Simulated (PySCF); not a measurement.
Give a PBE0-D3(BJ)/def2-SVP geometry of `Bc1ccoc1Br`.

Z-matrix in Å and degrees, rows numbered from 1:
```
B 
C   1  1.5252
C   2  1.4472  1  129.25
C   3  1.3541  2  107.45  1  -179.86
O   4  1.3658  3  109.89  2    -0.08
C   5  1.3290  4  107.17  3     0.04
Br  6  1.8466  2  131.41  1     0.02
H   1  1.2088  2  119.93  3     0.07
H   1  1.2074  2  120.26  3  -179.82
H   3  1.0881  2  125.88  1    -0.05
H   4  1.0864  3  134.62  2  -179.89
```

The 3 C–C bonds span 1.354 Å (C3–C4, aromatic) to 1.447 Å (C2–C3, aromatic), a spread of 0.093 Å. B1 (three-coordinate boron) is planar (angles 120.3°, 119.9° and 119.8°, sum 360.0°, 0.00 Å off the plane of its three neighbours). The 5-membered ring C2–C3–C4–O5–C6 has internal angles of 103.1° to 112.4°; it is planar, 0.00 Å rms from its mean plane, widest ring torsion 0°. The 7 heavy atoms lie in one plane (0.001 Å rms).

The calculation used PySCF, PBE0-D3(BJ)/def2-SVP geometry optimisation, gas phase.

Point group: Cs (every atom within 0.08 Å of its image). Stationary, but not proved a minimum.

The run took 86 s on Arm Neoverse V1, one thread, on a shared host, and the process peaked at 0.58 GiB of memory. These figures are those of the optimisation.
